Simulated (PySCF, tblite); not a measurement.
Compound: C5H14AsB.
Z-matrix (Å and degrees, GFN2-xTB geometry), rows numbered from 1:
```
B 
As  1  1.9696
C   2  2.0021  1   98.44
C   3  1.5311  2  116.22  1   175.33
C   4  1.5280  3  109.96  2   -62.45
C   4  1.5332  3  108.72  2   178.04
C   4  1.5279  3  110.18  2    58.23
H   1  1.1737  2  120.72  3   -41.13
H   1  1.1717  2  121.43  3   146.34
H   2  1.5053  1   95.89  3   -98.35
H   3  1.0942  2  108.55  1   -60.71
H   3  1.0948  2  106.11  1    54.15
H   5  1.0918  4  109.93  3    59.12
H   5  1.0875  4  110.67  3   179.00
H   5  1.0884  4  110.56  3   -60.82
H   6  1.0884  4  110.67  3    59.07
H   6  1.0880  4  110.46  3   178.98
H   6  1.0884  4  110.75  3   -61.09
H   7  1.0916  4  109.82  3   -62.72
H   7  1.0888  4  110.56  3    57.15
H   7  1.0878  4  110.74  3   177.37
```

Jobs on this species (21 atoms, 82 electrons) with PySCF (density fitting) and tblite. Hardware of each: an Arm Neoverse N1 with one thread, on a shared host. The host was shared with other jobs, so the times are rough.

```csv
level and settings,work,basis functions,SCF cycles,wall time
GFN2-xTB,L-BFGS relaxation,–,–,–
PBE0/pcSseg-1,"shieldings, charges and field gradients",213,12,84 s
GFN2-xTB,Hessian by finite differences,–,–,–
```

**Question.** Fill in the missing figures.

**Answer.** 
